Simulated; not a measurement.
Co(methallyl)(CO)3 (C7H7CoO3), relaxed as a singlet with RKS PBE-D4/def2-SVP, starting from the GFN2-xTB geometry. Force threshold 0.03 eV/Å.

The restricted singlet is unstable towards broken spin symmetry in Hartree–Fock (as tested in another run); at PBE-D4/def2-SVP this wasn't settled.

Start:

```xyz
18

Co   -0.752    0.595   -0.199
C    -0.189   -1.295   -0.793
C     0.597   -0.836    0.286
C     2.080   -0.626    0.170
C    -0.126   -0.476    1.445
H    -1.034   -1.943   -0.585
H     0.319   -1.553   -1.717
H     2.579   -1.519    0.551
H     2.386   -0.484   -0.865
H     2.417    0.224    0.760
H    -0.968   -1.090    1.748
H     0.433   -0.086    2.290
C    -0.430    2.071    0.710
O    -0.226    2.985    1.367
C    -2.625    0.496   -0.119
O    -3.674    0.927   -0.262
C    -0.476    1.155   -1.848
O    -0.309    1.457   -2.939
```

| step | energy (eV) | largest force component (eV/Å) | SCF passes |
| --- | --- | --- | --- |
| 1 | -51107.4299 | 1.972 | 28 |
| 2 | -51107.6340 | 0.718 | 23 |
| 3 | -51107.6905 | 0.637 | 24 |
| 4 | -51107.7219 | 0.862 | 23 |
| 5 | -51107.7530 | 0.148 | 31 |
| 6 | -51107.7544 | 0.086 | 24 |
| 7 | -51107.7558 | 0.070 | 24 |
| 8 | -51107.7560 | 0.013 | 25 |

Force components are those of the run's own axes.

End:

Cartesian coordinates in Å:
```
Co -0.740 0.625 -0.209
C -0.254 -1.328 -0.784
C 0.553 -0.843 0.294
C 2.036 -0.604 0.169
C -0.196 -0.507 1.466
H -1.141 -1.946 -0.575
H 0.213 -1.501 -1.767
H 2.592 -1.514 0.487
H 2.328 -0.383 -0.876
H 2.371 0.233 0.811
H -1.082 -1.098 1.743
H 0.317 -0.013 2.307
C -0.295 2.104 0.647
O -0.015 3.070 1.227
C -2.537 0.487 -0.118
O -3.695 0.453 -0.080
C -0.349 1.201 -1.833
O -0.106 1.564 -2.908
```

By distances, no bond broke or formed. The bond that changes most is Co1–C15, from 1.88 to 1.80 Å (atoms count from 1).

No frequencies were taken in this run, so the end may be a saddle point.

Run time 24 s (2 threads of AMD EPYC 7R13 on a shared host and a share (18 GiB) of an NVIDIA H100 80GB HBM3), peak host memory 0.86 GiB.
